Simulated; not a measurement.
Input for the program:
Input:
```yaml
crystal:
  periodic: [false, false, false]
  atoms:
    - {symbol: O, position_ang: [1.30256338, -0.09150231, -0.17980136]}
    - {symbol: S, position_ang: [-0.13768958, 0.00967240, 0.01900620]}
    - {symbol: F, position_ang: [-0.34190385, 1.86544885, -0.03962579]}
    - {symbol: F, position_ang: [-0.78787838, -2.70679946, 0.23898754]}
basis:
  gaussian:
    orbitals: 6-31G
hamiltonian:
  xc: b3lyp
total_charge: -1
magnetization: {spin_polarized: true, initial_magnetization: 1}
scf: {lower_state_search: standard}
```

**Question.** What does this run give for the <S^2>, total energy, number of basis functions?

**Answer.** 
The <S^2> is 0.752 and the total energy is -672.9023 Eh. The number of basis functions is 40.

A gas-phase anion may not be bound at this level; its values then depend on the basis.
